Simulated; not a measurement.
Reactions of C₂H₇BrO₂Si (`CO[Si](C)(O)Br`).

Calculated with an electronic-structure code (gas phase, PBE0-D4/def2-TZVP geometries, no zero-point term in ΔE). CBS: MP2 limit from def2 TZ/QZ plus the TZ coupled-cluster correction, frozen cores. This one scheme is used for every species, atoms too. Open shells (•) are unrestricted, without spin–orbit coupling. Spin–orbit coupling would lower the free atoms: clearly for Br. For Br outer-core shells are correlated without core-valence functions, so the limit isn't a true one: a few kJ/mol of doubt a bond, and 10 to 20 or more in all where bonds break to atoms. Scalar relativity is left out up to krypton. Each species was taken in one conformer, which may not be the lowest.

Task: Order these by ΔE at CCSD(T)/CBS, lowest first. (Best estimate.)
A. `CO[Si](C)(O)Br` + NH₃ → `CO[Si](C)(N)O` + HBr
B. `CO[Si](C)(O)Br` → Br• + `CO[Si](C)O`•
C. `CO[Si](C)(O)Br` → `C[SiH](O)Br` + `C=O`
D. `CO[Si](C)(O)Br` + HCl → `CO[Si](C)(O)Cl` + HBr
E. `CO[Si](C)(O)Br` + HCl → `CO[Si](O)(Cl)Br` + CH₄
F. `CO[Si](C)(O)Br` + SiH₄ → `CO[Si](O)([SiH3])Br` + CH₄
G. `CO[Si](C)(O)Br` + `OC1NCS1` → `CN1CSC1O` + `C[Si](O)(O)Br`
H. `CO[Si](C)(O)Br` + H–F → `CO[Si](C)(O)F` + HBr

Result: E (-92.8 kJ/mol), G (-63.0 kJ/mol), H (-48.1 kJ/mol), D (-2.6 kJ/mol), F (+11.7 kJ/mol), A (+48.1 kJ/mol), C (+227.6 kJ/mol), B (+461.4 kJ/mol).

Largest T1 diagnostic: 0.015, for `C=O`.

Wall-clock times of runs on species here: PBE0-D4/def2-TZVP relaxation (18 runs), 0.65 to 78 s each. They ran on 2 to 4 threads of various AMD EPYC and Arm Neoverse processors (where recorded), plus one NVIDIA H100 GPU for 9 of the runs. Some shared hosts and GPUs; development build.
